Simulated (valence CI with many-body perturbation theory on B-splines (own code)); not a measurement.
Values are calculated unless marked as measured or tabulated.
# Md XCV in three bases

Level of theory: valence CI with perturbative core correlation (CI+MBPT): five valence electrons over a frozen Dirac-Fock core [He], a basis of 9 s, 9 p, 8 d, 6 f, 3 g, 1 h functions for each j, with the one-electron correlation potential Σ1, the two-electron term Σ2, the three-electron term Σ3, Breit, model QED; selected CI, second order for the rest, scaled by the run's own slope (own B-spline code, finite nucleus).

No measured spectrum was set against this ion. As an estimate, large intervals hold to a few tenths of a per cent, small ones and those within an open d or f shell to about a per cent. Among the levels kept, up to 1900 cm⁻¹ of a level comes from second order outside the variational space, and about a tenth of that is noise between levels of different J, which matters for small intervals.

The reference run has the lowest level (2s^2 2p1/2^2 2p3/2) J=3/2 and an ionisation energy of 32499.7 eV. Its largest variational space holds 20000 state functions.

Levels are named by their leading jj configuration (3d3/2^4 stands for four electrons in 3d with j = 3/2), which in mixed levels can hold well under half, so a name can repeat and another be missing. Letters in brackets count levels of one name in rising energy.

Changed runs:
A. basis 6 s, 6 p, 5 d, 3 f, 1 g
B. basis 5 s, 5 p, 4 d, 2 f

Excitation energies of the reference run in Ry, and shifts in cm⁻¹:

```tsv
Level	Reference	A	B
(2s^2 2p1/2 2p3/2^2) J=3/2	466.0	+826	+514
(2s^2 2p1/2 2p3/2^2) J=5/2	467.3	+1144	+1164
(2s^2 2p1/2 2p3/2^2) J=1/2	474.1	+777	+738
(2s 2p1/2^2 2p3/2^2) J=5/2	508.7	+620	-221
(2s 2p1/2^2 2p3/2^2) J=1/2	521.2	+319	-450
(2s 2p1/2^2 2p3/2^2) J=3/2	521.3	+631	+110
(2s^2 2p3/2^3) J=3/2	942.5	+1364	+1056
(2s 2p1/2 2p3/2^3) J=3/2 [a]	978.8	+898	-151
(2s 2p1/2 2p3/2^3) J=5/2	981.9	+1570	+851
(2s 2p1/2 2p3/2^3) J=1/2	990.9	+1321	+596
(2s 2p1/2 2p3/2^3) J=3/2 [b]	990.9	+1403	+873
(2p1/2^2 2p3/2^3) J=3/2	1038.1	+472	-712
Ionisation energy (eV)	32499.7	+0.032	-0.048
```

Time and hardware: 3 timed runs behind this took 8.8 to 20 s of wall time each, on one thread of Arm Neoverse V2. The hosts were shared with other jobs.
